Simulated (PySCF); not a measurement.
# Distorted geometries of [Ac(S2)]+

[Ac(S2)]+ (singlet). PySCF 2.14.0, RKS BP86, Ac Stuttgart RSC 1997 with ECP60, S def2-SVP; non-relativistic Hamiltonian with scalar-relativistic core potentials where named; density fitting; no spin-orbit coupling. Relaxed geometry:

```xyz
3

Ac    0.0000    0.0000   -0.3947
S     1.0983    0.0000    1.9842
S    -1.0983    0.0000    1.9842
```

**Question.** Order these distorted geometries by energy above the relaxed one, lowest first.
A.
```xyz
3

Ac   -0.0831    0.2191   -0.3505
S     1.1163   -0.2781    1.9865
S    -1.0332    0.0590    1.9379
```
B.
```xyz
3

Ac    0.0416   -0.0463   -0.2494
S     1.3332    0.0793    1.8495
S    -1.3748   -0.0330    1.9738
```
C.
```xyz
3

Ac    0.0861    0.0269   -0.4813
S     1.0847   -0.1083    1.9357
S    -1.1708    0.0814    2.1194
```

**Answer.** A (0.15 eV), C (0.33 eV), B (0.84 eV).

**Question.** Which forces (eV/Å) act in the one that lies 0.84 eV up?

**Answer.** 
```
Ac  -1.29 -0.12 -2.58
S   -0.36  0.05  2.42
S    1.65  0.07  0.16
```
Forces carry noise of the integration grid, about 0.01 to 0.03 eV/Å.

Time and hardware: 4 timed runs behind this (inputs of 3 atoms) needed 5.9 to 30 s of wall time each, on 2 threads of AMD EPYC 9R45 (Zen 5). The hosts were shared, so the times are rough.
